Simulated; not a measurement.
Reaction (formal exchange of groups at the Si–C bond): `NC(F)([SiH3])[SiH3]` + `F[SiH]([SiH3])Cl` → `F[Si]([SiH3])([SiH3])Cl` + `NC(F)[SiH3]`

Program: an electronic-structure code. Geometries: PBE0-D4/def2-TZVP. ΔE: electronic, gas phase. CCSD(T)/CBS is the MP2 limit (def2-TZVPP, def2-QZVPP) plus CCSD(T) − MP2 in def2-TZVPP, frozen cores. DFT in def2-TZVPP. Each species was taken in one conformer, which may not be the lowest.

| species | PBE0-D4 energy (Eh) |
| --- | --- |
| `NC(F)([SiH3])[SiH3]` | -776.13089 |
| `F[SiH]([SiH3])Cl` | -1141.13266 |
| `F[Si]([SiH3])([SiH3])Cl` | -1431.71731 |
| `NC(F)[SiH3]` | -485.55689 |

Work out ΔE.

ΔE = (-1431.71731) + (-485.55689) − (-776.13089) − (-1141.13266) = -0.01065 Eh = -28.0 kJ/mol. CCSD(T)/CBS gives -17.6 kJ/mol.

Largest T1 diagnostic among the species: 0.013.

In def2-TZVPP, CCSD(T) changes the Hartree–Fock value by +3.6 kJ/mol (the triples alone add +0.9 kJ/mol) and MP2 changes it by +8.4 kJ/mol.

Wall times of runs on species here: PBE0-D4/def2-TZVP vibrational analysis (3 runs), 77 s to 2.5 min each. They ran on 2 to 4 threads of AMD EPYC 9R45 or Arm Neoverse V1 (where recorded). Some shared hosts; development build.
